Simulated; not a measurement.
Species: W+. Configuration: [Xe] 4f14 5d4 6s1 (the NIST ground configuration). Method: Dirac Kohn-Sham, PBEsol, spin-unpolarised, spherical densities, point nucleus; open shells fill j = l - 1/2 first; computed with a radial shooting solver on a logarithmic mesh with Libxc functionals.

Normalised radial functions P(r) = r R(r) (large component), r in bohr:

r,5p1/2,5d5/2
0.003756,0.0286,0.0001
0.005132,0.0424,0.0003
0.006955,0.0622,0.0007
0.009502,0.0916,0.0017
0.01298,0.1318,0.0040
0.01773,0.1819,0.0090
0.02423,0.2336,0.0193
0.0331,0.2653,0.0393
0.04522,0.2399,0.0742
0.06128,0.1208,0.1250
0.08372,-0.1008,0.1844
0.1144,-0.3258,0.2176
0.1563,-0.3503,0.1680
0.2135,-0.0321,0.0000
0.2916,0.4291,-0.2239
0.3984,0.5226,-0.3294
0.54,0.0168,-0.1806
0.7377,-0.7208,0.1817
1.008,-1.0713,0.5523
1.377,-0.8688,0.7426
1.881,-0.4434,0.7056
2.57,-0.1412,0.5213
3.51,-0.0256,0.2979
4.758,-0.0024,0.1260
6.5,-0.0001,0.0343
8.879,0.0000,0.0052
12.13,0.0000,0.0004

5p1/2: eigenvalue -57.361 eV, 3 radial nodes at r = 0.0736, 0.218, 0.544 bohr, <r> = 1.18 bohr, 90 % of the charge inside 1.72 bohr. 5d5/2 (empty): eigenvalue -11.187 eV, 2 radial nodes at r = 0.213, 0.639 bohr, <r> = 2.01 bohr, 90 % of the charge inside 3.19 bohr.

Timing: the calculation behind this took 0.3 s (wall time) on one thread (processor not recorded).
